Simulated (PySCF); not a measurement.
## Effect of structural changes

Method: GIAO PBE0/def2-SVP (def2-TZVP on Cu) magnetisability, rotational g tensor and spin-rotation constants, non-relativistic, gas phase in PySCF. Geometry: GFN2-xTB.

Each molecule in one low-energy conformer.

The calculation is non-relativistic, which matters for the atoms heavier than Zn.

(1) How does the isotropic susceptibility change along this series?
- [CH3][Cu]<-[AsH3] (anion: Cl to Me)
- [AsH3]->[Cu][Br] (anion: Cl to Br)
- [OH][Cu]<-[AsH3] (anion: Cl to OH)
- C[Se][Cu]<-[AsH3] (anion: Cl to SeMe)

## Answers

(1) 
| molecule | χ, cgs (10⁻⁶ cm³/mol) | magnetisability anisotropy (10⁻³⁰ J/T²) |
| --- | --- | --- |
| [CH3][Cu]<-[AsH3] | -73.4 | 27 |
| [AsH3]->[Cu][Br] | -89.3 | 11 |
| [OH][Cu]<-[AsH3] | -66.3 | 30 |
| C[Se][Cu]<-[AsH3] | -98.8 | 180 |

The isotropic susceptibility is lowest for C[Se][Cu]<-[AsH3] and highest for [OH][Cu]<-[AsH3].

Time and hardware: 4 timed runs behind this (inputs of 6 to 10 atoms) took 13 to 33 s of wall time each, on one thread of various AMD EPYC, Arm Neoverse and Intel Xeon processors. The hosts were shared, so the times are rough.
